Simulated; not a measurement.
Reactions of `SB[O][AlH][Cl]`.

Isolated molecules relaxed with PBE0-D4/def2-TZVP; ΔE leaves out vibrations. CCSD(T)/CBS adds triple-zeta CCSD(T) − MP2 to the extrapolated MP2 energy (def2 sets, frozen cores). This one scheme is used for every species. Functionals use def2-TZVPP. Each species was taken in one conformer, which may not be the lowest.

```
                                                                   reaction  HF/CBS(def2) (kJ/mol)  B2PLYP (kJ/mol)  CCSD(T)/CBS(def2) (kJ/mol)
            `SB[O][AlH][Cl]` + `CO[SiH2]F` → `F[SiH2]OBS` + `C[O][AlH][Cl]`                     15               11                          11
                       `SB[O][AlH][Cl]` + CH₃NH₂ → `C[NH][AlH][Cl]` + `OBS`                     64               49                          47
                  `SB[O][AlH][Cl]` + `CC(C)C` → `CC(C)BS` + `C[O][AlH][Cl]`                    200              190                         190
            `SB[O][AlH][Cl]` + `BCC[SiH3]` → `[SiH3]CBS` + `BC[O][AlH][Cl]`                    159              152                         152
          `SB[O][AlH][Cl]` + `CC(C)B(O)O` → `OB(O)BS` + `CC(C)[O][AlH][Cl]`                    215              202                         202
                      `SB[O][AlH][Cl]` + `CC=S` → `S=CBS` + `C[O][AlH][Cl]`                    213              190                         188
`SB[O][AlH][Cl]` + `C[SiH](C)[SiH2]F` → `C[SiH](C)[AlH][Cl]` + `F[SiH2]OBS`                     30               33                          30
                         `SB[O][AlH][Cl]` + CH₃OH → `C[O][AlH][Cl]` + `OBS`                     12                4                           5
                       `SB[O][AlH][Cl]` + ethane → `CCBS` + `[OH][AlH][Cl]`                    146              129                         122
                          `SB[O][AlH][Cl]` + HCl → `SBCl` + `[OH][AlH][Cl]`                     55               40                          39
```

Largest T1 diagnostic: 0.017, for `S=CBS`.

Wall times of runs on species here (2 to 15 atoms): PBE0-D4/def2-TZVPP single point (25 runs), 0.2 to 12 s each on 2 to 4 threads, plus one NVIDIA H100 GPU for one of the runs; PBE0-D4/def2-TZVP vibrational analysis (19 runs), 1.5 s to 6.3 min each on 2 to 4 threads, plus one NVIDIA H100 GPU for one of the runs. They ran on various AMD EPYC, Arm Neoverse and Intel Xeon processors (where recorded). Some hosts and some GPUs were shared with other jobs. The program was a development build.
